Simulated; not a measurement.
C2H5BO2 can be A, `OC1(O)BC1`, or B, `CBOC=O`.

Computed with an electronic-structure code on PBE0-D4/def2-TZVP structures; ΔE is electronic, products minus reactants. CBS: MP2 limit from def2 TZ/QZ plus the TZ coupled-cluster correction, frozen cores. DFT in def2-TZVPP. B3LYP here is the variant with VWN-RPA as its local correlation; programs differ in this. One conformer a species, not always the lowest.

(1) Which is lower in electronic energy at CCSD(T)/CBS, and by how much? (Best estimate.)

(2) Give E(B) − E(A) in kcal/mol with CCSD(T)/def2-TZVPP, B2PLYP, BLYP-D4, LDA (SPW92), PBE0-D4, CCSD(T)/def2-SVP, B3LYP. (Best estimate.)

(3) Does the order hold for the free energy at 298.15 K (harmonic terms from PBE0-D4)? (Best estimate.)

Largest T1 diagnostic: 0.015.

Answers

(1) The calculation gave: B, by 76.4 kcal/mol.

(2) The calculation gave: CCSD(T)/def2-TZVPP -78.2, B2PLYP -80.1, BLYP-D4 -79.5, LDA (SPW92) -68.0, PBE0-D4 -73.1, CCSD(T)/def2-SVP -83.3, B3LYP -79.5. None reverses the order clearly.

(3) Computed: Yes: G(B) − G(A) = -77.3 kcal/mol, for one conformer each.

In def2-TZVPP, CCSD(T) changes the Hartree–Fock value by +7.1 kcal/mol (the triples alone add −0.1 kcal/mol) and MP2 changes it by +7.2 kcal/mol. At CCSD(T), def2-SVP lies −6.9 kcal/mol from the extrapolated value and def2-TZVPP −1.9 kcal/mol.

Wall-clock times of runs on species here (10 atoms): BLYP-D4/def2-TZVPP single point (2 runs), 1.8 to 3 s each; CCSD(T)/def2-SVP single point (2 runs), 4.2 to 6.5 s each; PBE0-D4/def2-TZVP relaxation (2 runs), 38 to 44 s each; CCSD(T)/def2-TZVPP single point (2 runs), 94 s to 3 min each. They ran on 2 threads of Arm Neoverse V2 or Intel Xeon Platinum 8488C. The hosts were shared with other jobs. The program was a development build.
